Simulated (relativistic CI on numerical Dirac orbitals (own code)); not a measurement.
Electric-dipole transitions in Bk⁹³⁺

Computed by Dirac-Coulomb-Breit CI, orbitals from a KLI potential per configuration, QED by a radiative potential, unscaled Slater integrals (own radial code, finite nucleus).

Configuration list (outside the closed core 1s2): 2s², 2s2p, 2p², 2p3s, 2p3p, 2s3s, 2s3p, 2s3d, 2s4s, 2s4p, 2s4d, 2s4f, 3s², 3s3p, 3p². Levels of other configurations are missing.

```tsv
λ vac (Å)	Lower	Upper	A (s⁻¹)	log gf	S velocity/length
0.5242	2s2p ³P°2 [5]	2s4d ³D3 [43]	1.67e+15	-0.32	0.99
0.5379	2s2p ³P°2 [5]	2p3p ³D3 [35]	1.20e+15	-0.44	0.98
0.5454	2s2p ³P°0 [2]	2s3d ³D1 [21]	3.53e+15	-0.33	0.99
0.5463	2s2p ³P°1 [3]	2s3d ³D2 [22]	5.40e+15	0.08	0.99
0.5773	2s2p ³P°2 [5]	2p3p ³P1 [30]	2.25e+15	-0.47	0.99
0.5773	2s2p ³P°2 [5]	2p3p ³D2 [29]	1.36e+15	-0.47	0.99
0.5799	2s² ¹S0 [1]	2s3p ³P°1 [13]	1.77e+15	-0.57	0.99
0.5809	2s2p ³P°1 [3]	2p3p ³D1 [17]	1.83e+15	-0.56	0.99
0.6987	2s2p ³P°2 [5]	2s3d ³D3 [25]	5.08e+15	0.42	1.00
0.7030	2s2p ¹P°1 [6]	2s3d ¹D2 [26]	4.49e+15	0.22	0.99
1.5966	2s3p ³P°1 [13]	2s4d ³D2 [42]	3.85e+14	-0.13	0.99
1.9590	2s3p ³P°2 [19]	2s4d ³D3 [43]	5.40e+14	0.34	1.00
1.9597	2s3p ¹P°1 [20]	2s4d ¹D2 [44]	4.92e+14	0.15	1.00
1.9689	2s3d ³D1 [21]	2s4f ³F°2 [46]	9.60e+14	0.45	1.00
1.9706	2s3d ³D2 [22]	2s4f ³F°3 [45]	1.06e+15	0.64	1.00
2.0688	2s3d ³D3 [25]	2s4f ³F°4 [47]	1.08e+15	0.79	1.00
2.0766	2s3d ¹D2 [26]	2s4f ¹F°3 [48]	1.00e+15	0.66	1.00
2.1288	2s2p ³P°2 [5]	2p² ³P2 [9]	1.65e+14	-0.25	1.00
2.1414	2s² ¹S0 [1]	2s2p ¹P°1 [6]	2.15e+14	-0.35	1.02
2.1487	2s2p ³P°1 [3]	2p² ¹D2 [8]	1.58e+14	-0.26	1.02
2.1491	2s3s ³S1 [11]	2p3s ³P°2 [27]	1.59e+14	-0.26	1.03
2.1556	2s3p ³P°1 [13]	2p3p ³D2 [29]	1.60e+14	-0.26	1.02
2.1641	2s3p ³P°2 [19]	2p3p ³D3 [35]	1.59e+14	-0.11	1.02
2.1786	2s2p ¹P°1 [6]	2p² ³P2 [9]	1.55e+14	-0.26	1.02
7.2015	2s3s ³S1 [11]	2s3p ³P°2 [19]	2.66e+13	0.01	1.01
7.2995	2p3s ³P°1 [16]	2p3p ³D2 [23]	2.47e+13	-0.01	1.02
7.3719	2p3s ³P°2 [27]	2p3p ³D3 [35]	2.51e+13	0.16	1.04
7.5401	2s3p ³P°1 [13]	2s3d ³D2 [22]	1.57e+13	-0.17	1.00
17.433	2s4s ³S1 [31]	2s4p ³P°2 [39]	6.47e+12	0.17	1.01
18.197	2s4p ³P°1 [33]	2s4d ³D2 [42]	4.90e+12	0.09	1.02
```

Terms are leading LS components. Brackets give the number of a level in order of energy, since labels repeat. The list gives strong lines, with weight on those to low levels, among the lowest 48 of 58 levels, so that lines to higher ones, which can be the strongest, are missing. Levels whose partners in the same complex of configurations lie outside the list can be far off, and so can their lines. Rates are taken at the computed energies, electric ones in the length gauge. A velocity-to-length ratio far from 1 marks an uncertain rate.

At this charge energies of transitions that change n are usually good to better than 1 %, and those within a shell (Δn = 0) to a few per cent.

Q: From the table, what is the radiative lifetime of 2p3p ³D3?

A: The listed rates from this level add up to about 1.38e+15 s⁻¹, 99 % of its decay; with all channels τ = 7.13e-16 s.

LS names give the leading component of a level, which can be under half, so a name can repeat, a term be missing and a line seem to break the LS rules.

Timing: the run behind this took 0.63 s (wall time) on one thread (processor not recorded).
